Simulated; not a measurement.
Species: Hs. Configuration: [Rn] 5f14 6d6 7s2. Method: scalar-relativistic Kohn-Sham, PBEsol, spin-polarised, spherical densities, finite nucleus; open shells are filled with parallel spins first (spin-orbit coupling, left out, can overturn this in heavy ions); Fermi nuclear charge, rms radius 5.97 fm (estimated from 0.836 A^(1/3) + 0.57 fm); hard spherical wall at 7 bohr; computed with a radial shooting solver on a logarithmic mesh with Libxc functionals.

Normalised radial functions P(r) = r R(r), r in bohr:

r         6d down
0.001161   0.0000
0.001587   0.0001
0.00215    0.0001
0.002914   0.0003
0.00395    0.0007
0.005353   0.0015
0.007255   0.0031
0.009911   0.0067
0.01343    0.0138
0.0182     0.0273
0.02467    0.0510
0.03344    0.0878
0.04532    0.1344
0.06191    0.1720
0.0839     0.1571
0.1137     0.0496
0.1541    -0.1282
0.2089    -0.2377
0.2831    -0.1146
0.3836     0.1920
0.5241     0.3538
0.7103     0.1114
0.9626    -0.3568
1.305     -0.6953
1.768     -0.7422
2.396     -0.5864
3.274     -0.3680
4.437     -0.1826
6.013     -0.0531

6d down: eigenvalue -3.628 eV, 3 radial nodes at r = 0.124, 0.320, 0.767 bohr, <r> = 2.11 bohr, 90 % of the charge inside 3.34 bohr.

Time and hardware: the calculation behind this took 0.36 s of wall time on one thread of Arm Neoverse V2. The host was shared, so the time is rough.
